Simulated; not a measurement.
Results of a calculation; reference values are marked as such.
Valence configurations of the astatine ion At+. Code: a radial shooting solver on a logarithmic mesh with Libxc functionals. Model: Dirac Kohn-Sham, PBE, spin-unpolarised, spherical densities, point nucleus; open shells fill j = l - 1/2 first. Energies are relative to [Hg] 6p4; eigenvalues in eV.

valence,E (eV),e(4f5/2),e(4f7/2),e(5d3/2),e(5d5/2),e(6p1/2)
[Hg] 6p4,0.000,-205.71,-199.22,-50.152,-46.236,-16.615
[Xe] 4f14 5d10 6s1.5 6p4.5,7.078,-206.73,-200.23,-51.082,-47.154,-17.100
[Xe] 4f14 5d10 6s1 6p5,14.246,-207.72,-201.23,-51.992,-48.052,-17.571
[Xe] 4f14 5d9 6s2 6p5,34.758,-212.65,-206.15,-55.250,-51.187,-18.327
[Xe] 4f13.5 5d10 6s2 6p4.5,95.494,-216.68,-210.10,-53.856,-49.763,-17.557
[Xe] 4f13.5 5d9 6s2 6p5.5,133.09,-223.69,-217.11,-58.975,-54.734,-19.249
[Xe] 4f13.5 5d9 6s1.5 6p6,140.96,-224.66,-218.08,-59.845,-55.593,-19.695
[Xe] 4f13 5d10 6s2 6p5,196.11,-227.79,-221.13,-57.601,-53.330,-18.493
[Xe] 4f13 5d9 6s2 6p6,236.59,-234.88,-228.21,-62.742,-58.323,-20.167
[Xe] 4f12 5d10 6s2 6p6,413.02,-250.44,-243.60,-65.212,-60.585,-20.346

NIST lists [Hg] 6p4 as the ground configuration; this level of theory agrees among the configurations tried. The energies are those of spherical spin-averaged densities, not of single terms.

Timing: 10 timed runs behind this took 0.16 to 0.18 s of wall time each (median 0.17 s), on one thread (processor not recorded).
